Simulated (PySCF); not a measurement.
H2ClF2GaO (SMILES O.[F][Ga]([F])[Cl]), singlet, geometry from GFN2-xTB (such geometries of metal compounds can be far from the true shape). Base run: CAMB3LYP/6-31G, polarisability in PySCF.

Input for PySCF:
```python
from pyscf import gto, scf, dft
from pyscf.prop import polarizability

mol = gto.Mole()
mol.atom = '''
    Ga    0.13954374    0.07634560    0.11641820
    F     1.71941911   -0.71169695   -0.03043911
    F    -0.27014620    0.13436281    1.83837910
    Cl   -0.63800547    1.35750856   -1.29949635
    O    -0.69790721   -1.95207013    0.14556987
    H    -0.98889050   -2.08444303    1.05976510
    H     0.04892923   -2.54734795   -0.01331018
'''
mol.basis = '6-31g'
mol.verbose = 3
mol.build()

mf = dft.RKS(mol)
mf.xc = 'camb3lyp'
mf.kernel()
alpha = mf.Polarizability().polarizability()[2, 2]
print('alpha_zz =', alpha)
```

The base run was repeated with changes; each row names its change, and settings that it needs were set with it.

```
change                                         alpha_zz (bohr³)  basis functions  core-seconds (rough)
---------------------------------------------  ----------------  ---------------  --------------------
base                                                      32.41               71                    40
functional = hf                                             [?]               71                     2
functional = lda,vwn                                      35.97               71                     8
finite field (a.u.) = 0.005; conv_tol = 1e-11             32.42               71                    80
basis = def2-SVP                                          34.03              102                    40
finite field (a.u.) = 0.05; conv_tol = 1e-11              33.02               71                    80
finite field (a.u.) = 2e-4; conv_tol = 1e-6               25.43               71                    20
basis = 6-31G*                                              [?]              [?]                    60
finite field (a.u.) = 0.001; conv_tol = 1e-6              32.43               71                    30
functional = pbe0                                         32.76               71                     9
finite field (a.u.) = 0.02; conv_tol = 1e-11              32.50               71                    60
basis = STO-3G                                            23.12               44                    10
```

### Question
What belongs in the gaps?

### Answer

- functional = hf, alpha_zz (bohr³): 27.08
- basis = 6-31G*, alpha_zz (bohr³): 36.02
- basis = 6-31G*, basis functions: 96

Finite-field rows take the second difference of the energy in a field along z; a small field with loose convergence shows SCF noise divided by the square of the field, and a large one adds hyperpolarisability.
